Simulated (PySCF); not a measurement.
Al(H)(Cl)2(MeCN) (C2H4AlCl2N), SMILES CC#N.[Cl][AlH][Cl] (of its parts, which are bonded in the computed structure), neutral, multiplicity 1.

The structure is a stationary point at B3LYP-D3(BJ)/def2-SVP. The structure was generated by enumeration; whether it is a known compound was not checked.

Method: TDA-M06-2X/def2-SVPD (PySCF).

Vertical excitations. Gas-phase values at a fixed geometry.

Computed lowest excited states:
| state | energy (eV) | λ (nm) | f | main pairs |
|---|---|---|---|---|
| S1 | 6.57 | 189 | 0.006 | HOMO→LUMO+1 91 % |
| S2 | 6.60 | 188 | 0.017 | HOMO→LUMO 93 % |
| S3 | 6.92 | 179 | 0.001 | HOMO−1→LUMO 33 %, HOMO−2→LUMO 32 %, HOMO−7→LUMO 14 %, HOMO−8→LUMO+1 8 % |
| S4 | 7.02 | 177 | 0.008 | HOMO−1→LUMO+1 96 % |
| S5 | 7.07 | 175 | 0.012 | HOMO−1→LUMO 59 %, HOMO−2→LUMO 18 %, HOMO−3→LUMO+1 9 % |
| S6 | 7.21 | 172 | 0.047 | HOMO−2→LUMO+1 91 % |
| S7 | 7.23 | 172 | 0.008 | HOMO−3→LUMO+1 42 %, HOMO−2→LUMO 31 %, HOMO−8→LUMO+1 10 % |
| S8 | 7.36 | 169 | 0.021 | HOMO−3→LUMO 65 %, HOMO→LUMO+2 26 % |
| S9 | 7.40 | 168 | 0.049 | HOMO→LUMO+2 64 %, HOMO−3→LUMO 28 % |
| S10 | 7.55 | 164 | 0.002 | HOMO−3→LUMO+1 38 %, HOMO−4→LUMO+1 13 %, HOMO−8→LUMO+1 12 %, HOMO−7→LUMO 9 % |
| T1 | 6.31 | 196 | 0 | HOMO→LUMO 56 %, HOMO−8→LUMO 13 %, HOMO−7→LUMO+1 10 % |
| T2 | 6.46 | 192 | 0 | HOMO→LUMO+1 90 % |
| T3 | 6.52 | 190 | 0 | HOMO→LUMO 31 %, HOMO−7→LUMO+1 21 %, HOMO−2→LUMO+1 15 %, HOMO−8→LUMO 12 % |
| T4 | 6.86 | 181 | 0 | HOMO−1→LUMO 43 %, HOMO−2→LUMO 31 %, HOMO−7→LUMO 14 % |
Triplets are in the Tamm–Dancoff approximation.
